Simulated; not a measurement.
Consider the formal exchange of groups at the Si–S bond: `OC[SiH2]S` + `CC[CH2][SbH2]` → `OC[SiH2][SbH2]` + `CCCS`.

Isolated molecules relaxed with PBE0-D4/def2-TZVP; ΔE leaves out vibrations. CCSD(T)/CBS is the MP2 limit (def2-TZVPP, def2-QZVPP) plus CCSD(T) − MP2 in def2-TZVPP, frozen cores. DFT in def2-TZVPP. B3LYP here is the variant with VWN-RPA as its local correlation; programs differ in this. Elements past krypton have def2 core potentials. For Sb outer-core shells are correlated without core-valence functions, which leaves a few kJ/mol of doubt a bond. One conformer a species, not always the lowest.

```
  level  ΔE (kJ/mol)
ωB97X-V         45.1
  B3LYP         43.9
```

**Question.** What does CCSD(T)/CBS give? (An estimate is asked.)

**Answer.** Computed: +47.8 kJ/mol. The listed levels differ from it by -2.7, -3.9 kJ/mol.

Largest T1 diagnostic among the species: 0.013.

From PBE to PBE0 (25 % exact exchange), in def2-TZVPP and without D4, ΔE moves by +3.6 kJ/mol.

CCSD(T)/CBS has its own doubt, a few kJ/mol and more with outer-core shells, so smaller differences from it don't rank the levels.

Wall-clock times of runs on species here (10 to 13 atoms): PBE0-D4/def2-TZVPP single point (4 runs), 2.2 to 4 s each; CCSD(T)/def2-TZVPP single point (4 runs), 62 s to 3.3 min each. They ran on 4 threads of various Arm Neoverse and Intel Xeon processors (where recorded). Some hosts were shared, so the times are rough. The program was a development build.
